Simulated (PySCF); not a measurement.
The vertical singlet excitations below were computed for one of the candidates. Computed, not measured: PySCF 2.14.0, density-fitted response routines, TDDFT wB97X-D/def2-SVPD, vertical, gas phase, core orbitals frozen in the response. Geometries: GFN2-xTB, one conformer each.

```csv
state,λ (nm),f
S1,383.5,0.0043
S2,304.6,0.0002
S3,220.5,0.109
S4,218.0,0.0018
S5,207.3,0.0004
S6,191.6,0.0034
S7,185.7,0.093
S8,180.0,0.0039
```

Triplets computed (Tamm–Dancoff): 2.57, 3.77, 4.35 eV.

Question: Which structure fits? All have the formula C5H7N3.
A. `Cc1cnnnc1C`
B. `Cc1cnnc(C)n1`
C. `c1n[nH]nc1C1CC1`

Answer: B. Its S1, at 3.23 eV, is the lowest among the candidates; the nearest of the others has S1 at 3.71 eV. S1 is HOMO→LUMO (99%). Löwdin shares by element: HOMO nitrogen 77%, carbon 8% or more (atoms not listed hold the other 15%); LUMO nitrogen 62%, carbon 17% or more (atoms not listed hold the other 22%). At the same level the other candidates give, for their lowest levels:
- `Cc1cnnnc1C`: 334 nm (f 0.005); 309 nm (f 0.000); 283 nm (f 0.000); 268 nm (f 0.005); 208 nm (f 0.013); T1 2.80 eV; HOMO -8.76, LUMO 0.22 eV
- `c1n[nH]nc1C1CC1`: 196 nm (f 0.132); 191 nm (f 0.000); 171 nm (f 0.013); 168 nm (f 0.010); 164 nm (f 0.007); T1 4.70 eV; HOMO -8.95, LUMO 1.63 eV

Time and hardware: 3 timed runs behind this (TDDFT wB97X-D/def2-SVPD; inputs of 15 atoms) took 41 to 98 s of wall time each, on one thread of Arm Neoverse V1 or Intel Xeon Platinum 8488C (where recorded). Some hosts were shared with other jobs, which can slow a run.
